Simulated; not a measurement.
Species: Po XXXVI. Configuration: [Kr] 4d10 4f3. Calculated with a radial shooting solver on a logarithmic mesh with Libxc functionals: Dirac Kohn-Sham, PBE, spin-unpolarised, spherical densities, finite nucleus; open shells fill j = l - 1/2 first; Fermi nuclear charge, rms radius 5.5628 fm.

Unscreened Slater integrals over Kohn-Sham orbitals (hartree). Large and small components are both included. Empty in this configuration: 4f7/2.

| integral | value |
|---|---|
| F0(4f5/2,4f5/2) | 2.5691 |
| F2(4f5/2,4f5/2) | 1.3644 |
| F4(4f5/2,4f5/2) | 0.89139 |
| F0(4f5/2,4d5/2) | 2.4458 |
| F2(4f5/2,4d5/2) | 1.2168 |
| F4(4f5/2,4d5/2) | 0.78929 |
| G1(4f5/2,4d5/2) | 1.2493 |
| G3(4f5/2,4d5/2) | 0.85892 |
| G5(4f5/2,4d5/2) | 0.63018 |
| F0(4f5/2,4d3/2) | 2.4745 |
| F2(4f5/2,4d3/2) | 1.2367 |
| G1(4f5/2,4d3/2) | 1.2992 |
| G3(4f5/2,4d3/2) | 0.88769 |
| F0(4f5/2,4p3/2) | 2.4425 |
| F2(4f5/2,4p3/2) | 1.2261 |
| G2(4f5/2,4p3/2) | 0.96413 |
| G4(4f5/2,4p3/2) | 0.70782 |
| F0(4f5/2,4f7/2) | 2.5567 |
| F2(4f5/2,4f7/2) | 1.3596 |
| F4(4f5/2,4f7/2) | 0.88871 |
| G2(4f5/2,4f7/2) | 1.3483 |
| G4(4f5/2,4f7/2) | 0.88165 |
| G6(4f5/2,4f7/2) | 0.64565 |
| F0(4d5/2,4d5/2) | 2.3783 |
| F2(4d5/2,4d5/2) | 1.2131 |
| F4(4d5/2,4d5/2) | 0.82421 |
| F0(4d5/2,4d3/2) | 2.4032 |
| F2(4d5/2,4d3/2) | 1.2231 |
| G2(4d5/2,4d3/2) | 1.2157 |
| G4(4d5/2,4d3/2) | 0.82621 |
| F0(4d5/2,4p3/2) | 2.3737 |
| F2(4d5/2,4p3/2) | 1.2165 |
| G1(4d5/2,4p3/2) | 1.5088 |
| G3(4d5/2,4p3/2) | 0.96616 |
| F0(4d5/2,4f7/2) | 2.4355 |
| F2(4d5/2,4f7/2) | 1.2169 |
| F4(4d5/2,4f7/2) | 0.79112 |
| G1(4d5/2,4f7/2) | 1.2601 |
| G3(4d5/2,4f7/2) | 0.86603 |
| G5(4d5/2,4f7/2) | 0.63535 |
| F0(4d3/2,4d3/2) | 2.4294 |
| F2(4d3/2,4d3/2) | 1.2351 |
| F0(4d3/2,4p3/2) | 2.3981 |
| F2(4d3/2,4p3/2) | 1.2247 |
| G1(4d3/2,4p3/2) | 1.5005 |
| G3(4d3/2,4p3/2) | 0.96378 |
| F0(4d3/2,4f7/2) | 2.4637 |
| F2(4d3/2,4f7/2) | 1.2364 |
| G3(4d3/2,4f7/2) | 0.88683 |
| G5(4d3/2,4f7/2) | 0.64884 |
| F0(4p3/2,4p3/2) | 2.3754 |
| F2(4p3/2,4p3/2) | 1.2367 |
| F0(4p3/2,4f7/2) | 2.4324 |
| F2(4p3/2,4f7/2) | 1.2266 |
| G2(4p3/2,4f7/2) | 0.97180 |
| G4(4p3/2,4f7/2) | 0.71296 |
| F0(4f7/2,4f7/2) | 2.5446 |
| F2(4f7/2,4f7/2) | 1.3552 |
| F4(4f7/2,4f7/2) | 0.88630 |
| F6(4f7/2,4f7/2) | 0.64911 |

Timing: the calculation behind this took 0.12 s (wall time) on one thread (processor not recorded).
